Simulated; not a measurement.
Born–Oppenheimer molecular dynamics of CH$_{5}$BNO (9 atoms, charge 1, multiplicity 1). It starts at the highest image of a converged band. Of that band: Neighbouring images differ by up to 1.4 eV, so the band resolves the path poorly. A vibrational analysis at the climbing image gives one clearly imaginary mode, 1778i cm⁻¹: a first-order saddle point.

Theory: RKS r2SCAN/6-31G.

- ensemble: NVE (velocity Verlet)
- time step: 0.5 fs
- steps asked: 200
- starting velocities drawn for: 100 K
- seed: 6858

Frames 0.5 fs apart, positions in Å, forces in eV/Å.

Velocities at 55 fs (Å/ps):

```
B 4.53 -6.83 1.67
N 2.27 0.91 -5.34
C -11.76 13.84 5.10
O 6.41 -5.15 -6.70
H -12.73 12.78 13.28
H 9.47 -30.84 12.05
H 3.47 -14.60 -3.35
H -29.10 4.94 45.31
H -12.78 5.17 34.61
```

```xyz
9
Properties=species:S:1:pos:R:3:forces:R:3 time_fs=55 energy_less_start_eV=-0.614 T=779
B -0.111 0.951 -0.823 -0.62 1.78 -0.67
N 0.682 -0.227 -0.692 0.44 -1.36 0.54
C 0.559 -1.087 0.322 0.44 0.05 -0.80
O -0.608 -0.564 1.386 0.96 -2.47 1.07
H 0.129 1.651 -1.738 -0.17 0.15 -0.07
H -0.933 1.151 0.004 -0.04 0.28 -0.24
H 1.363 -0.464 -1.449 -0.41 -0.12 0.91
H -0.478 -1.460 1.942 -1.06 2.74 -0.58
H -1.085 0.272 1.703 0.45 -1.06 -0.16
9
Properties=species:S:1:pos:R:3:forces:R:3 time_fs=55.5 energy_less_start_eV=-0.605 T=769
B -0.109 0.947 -0.822 -0.69 1.88 -0.68
N 0.683 -0.227 -0.694 0.44 -1.37 0.56
C 0.554 -1.080 0.325 0.56 -0.17 -0.77
O -0.604 -0.567 1.383 0.56 -2.12 1.56
H 0.122 1.658 -1.731 -0.16 0.14 -0.08
H -0.928 1.136 0.009 -0.05 0.32 -0.25
H 1.364 -0.472 -1.450 -0.42 -0.10 0.93
H -0.494 -1.454 1.964 -0.91 2.75 -0.85
H -1.091 0.274 1.720 0.67 -1.33 -0.43
9
Properties=species:S:1:pos:R:3:forces:R:3 time_fs=56 energy_less_start_eV=-0.609 T=773
B -0.107 0.945 -0.822 -0.75 1.97 -0.69
N 0.684 -0.227 -0.697 0.37 -1.35 0.64
C 0.548 -1.073 0.327 0.69 -0.40 -0.75
O -0.601 -0.570 1.380 0.20 -1.75 1.96
H 0.116 1.665 -1.725 -0.14 0.13 -0.09
H -0.923 1.122 0.015 -0.07 0.35 -0.26
H 1.364 -0.479 -1.448 -0.39 -0.10 0.90
H -0.512 -1.442 1.984 -0.73 2.62 -1.05
H -1.095 0.272 1.736 0.83 -1.47 -0.67
9
Properties=species:S:1:pos:R:3:forces:R:3 time_fs=56.5 energy_less_start_eV=-0.625 T=790
B -0.105 0.942 -0.821 -0.79 2.05 -0.71
N 0.686 -0.227 -0.699 0.24 -1.30 0.76
C 0.542 -1.066 0.329 0.82 -0.65 -0.72
O -0.598 -0.573 1.377 -0.13 -1.34 2.25
H 0.108 1.672 -1.719 -0.13 0.11 -0.09
H -0.919 1.109 0.019 -0.09 0.38 -0.26
H 1.363 -0.487 -1.444 -0.30 -0.11 0.80
H -0.532 -1.423 2.001 -0.53 2.34 -1.16
H -1.097 0.267 1.751 0.91 -1.49 -0.87
9
Properties=species:S:1:pos:R:3:forces:R:3 time_fs=57 energy_less_start_eV=-0.648 T=816
B -0.103 0.940 -0.821 -0.83 2.11 -0.73
N 0.687 -0.227 -0.702 0.05 -1.21 0.94
C 0.537 -1.059 0.331 0.97 -0.91 -0.69
O -0.594 -0.577 1.375 -0.42 -0.89 2.40
H 0.101 1.680 -1.713 -0.11 0.10 -0.10
H -0.915 1.096 0.023 -0.11 0.41 -0.26
H 1.362 -0.495 -1.439 -0.17 -0.14 0.66
H -0.553 -1.399 2.016 -0.32 1.91 -1.17
H -1.097 0.258 1.763 0.94 -1.38 -1.04
9
Properties=species:S:1:pos:R:3:forces:R:3 time_fs=57.5 energy_less_start_eV=-0.669 T=837
B -0.102 0.939 -0.821 -0.85 2.16 -0.75
N 0.688 -0.228 -0.704 -0.19 -1.08 1.16
C 0.532 -1.053 0.333 1.12 -1.18 -0.66
O -0.591 -0.581 1.373 -0.67 -0.38 2.40
H 0.093 1.687 -1.707 -0.09 0.08 -0.11
H -0.911 1.084 0.026 -0.13 0.44 -0.26
H 1.360 -0.504 -1.431 -0.01 -0.18 0.47
H -0.575 -1.370 2.027 -0.09 1.30 -1.06
H -1.095 0.245 1.773 0.91 -1.16 -1.18
9
Properties=species:S:1:pos:R:3:forces:R:3 time_fs=58 energy_less_start_eV=-0.672 T=840
B -0.101 0.938 -0.821 -0.86 2.18 -0.78
N 0.690 -0.229 -0.706 -0.46 -0.92 1.39
C 0.527 -1.046 0.335 1.27 -1.45 -0.62
O -0.588 -0.584 1.371 -0.85 0.19 2.21
H 0.085 1.695 -1.702 -0.07 0.06 -0.11
H -0.907 1.074 0.029 -0.15 0.47 -0.25
H 1.358 -0.513 -1.423 0.17 -0.23 0.26
H -0.597 -1.338 2.037 0.13 0.54 -0.80
H -1.091 0.230 1.780 0.81 -0.83 -1.28
9
Properties=species:S:1:pos:R:3:forces:R:3 time_fs=58.5 energy_less_start_eV=-0.645 T=810
B -0.100 0.938 -0.821 -0.86 2.19 -0.81
N 0.691 -0.230 -0.707 -0.74 -0.73 1.61
C 0.522 -1.040 0.336 1.42 -1.74 -0.58
O -0.585 -0.588 1.370 -0.96 0.77 1.85
H 0.076 1.703 -1.697 -0.04 0.03 -0.11
H -0.904 1.064 0.031 -0.17 0.49 -0.24
H 1.357 -0.523 -1.414 0.36 -0.29 0.04
H -0.619 -1.305 2.044 0.33 -0.35 -0.41
H -1.085 0.213 1.784 0.65 -0.38 -1.34
9
Properties=species:S:1:pos:R:3:forces:R:3 time_fs=59 energy_less_start_eV=-0.582 T=740
B -0.099 0.938 -0.822 -0.85 2.18 -0.83
N 0.692 -0.231 -0.709 -1.00 -0.54 1.81
C 0.517 -1.035 0.338 1.57 -2.02 -0.52
O -0.582 -0.592 1.369 -0.97 1.31 1.34
H 0.068 1.711 -1.692 -0.02 0.01 -0.12
H -0.901 1.056 0.032 -0.19 0.51 -0.23
H 1.356 -0.533 -1.405 0.52 -0.33 -0.15
H -0.639 -1.273 2.051 0.49 -1.29 0.07
H -1.077 0.195 1.785 0.44 0.17 -1.36
9
Properties=species:S:1:pos:R:3:forces:R:3 time_fs=59.5 energy_less_start_eV=-0.489 T=638
B -0.098 0.938 -0.822 -0.82 2.15 -0.86
N 0.693 -0.232 -0.710 -1.22 -0.35 1.93
C 0.513 -1.030 0.339 1.71 -2.30 -0.46
O -0.579 -0.595 1.368 -0.90 1.68 0.78
H 0.060 1.720 -1.687 0.01 0.00 -0.13
H -0.899 1.049 0.033 -0.21 0.53 -0.22
H 1.357 -0.544 -1.396 0.63 -0.36 -0.29
H -0.659 -1.244 2.057 0.62 -2.16 0.56
H -1.068 0.178 1.783 0.17 0.81 -1.32
9
Properties=species:S:1:pos:R:3:forces:R:3 time_fs=60 energy_less_start_eV=-0.384 T=525
B -0.097 0.939 -0.823 -0.78 2.09 -0.88
N 0.694 -0.233 -0.711 -1.36 -0.17 1.98
C 0.509 -1.025 0.341 1.84 -2.57 -0.39
O -0.576 -0.598 1.367 -0.77 1.81 0.31
H 0.051 1.728 -1.683 0.03 -0.02 -0.14
H -0.897 1.044 0.034 -0.23 0.54 -0.20
H 1.359 -0.556 -1.388 0.67 -0.35 -0.36
H -0.678 -1.220 2.065 0.71 -2.81 0.92
H -1.058 0.162 1.777 -0.12 1.48 -1.24
9
Properties=species:S:1:pos:R:3:forces:R:3 time_fs=60.5 energy_less_start_eV=-0.293 T=425
B -0.097 0.941 -0.824 -0.74 2.02 -0.90
N 0.694 -0.234 -0.711 -1.43 -0.02 1.92
C 0.506 -1.021 0.342 1.95 -2.82 -0.31
O -0.574 -0.601 1.366 -0.63 1.63 0.08
H 0.043 1.736 -1.679 0.06 -0.03 -0.15
H -0.895 1.039 0.034 -0.24 0.55 -0.18
H 1.363 -0.568 -1.381 0.64 -0.30 -0.35
H -0.694 -1.202 2.075 0.80 -3.13 1.02
H -1.049 0.150 1.768 -0.41 2.10 -1.13
```

Of the whole run (100 fs, mean temperature of the second half 727 K): The conserved energy stayed within 0.35 meV per atom of its start (net change -0.23 meV per atom), so the integration is sound. The kinetic energy rose, since the run started high on the potential surface and went downhill. A run of 0.1 ps of so small a system gives no equilibrium averages. The orbitals stay closed-shell, which can raise the energy where a bond breaks towards radicals; this wasn't checked here. Limits of this set-up: no polarisation functions.

The run took 3.7 min on 1 thread of AMD EPYC 9R45 96-Core Processor (Zen 5), on a shared host, peak memory 0.13 GiB.
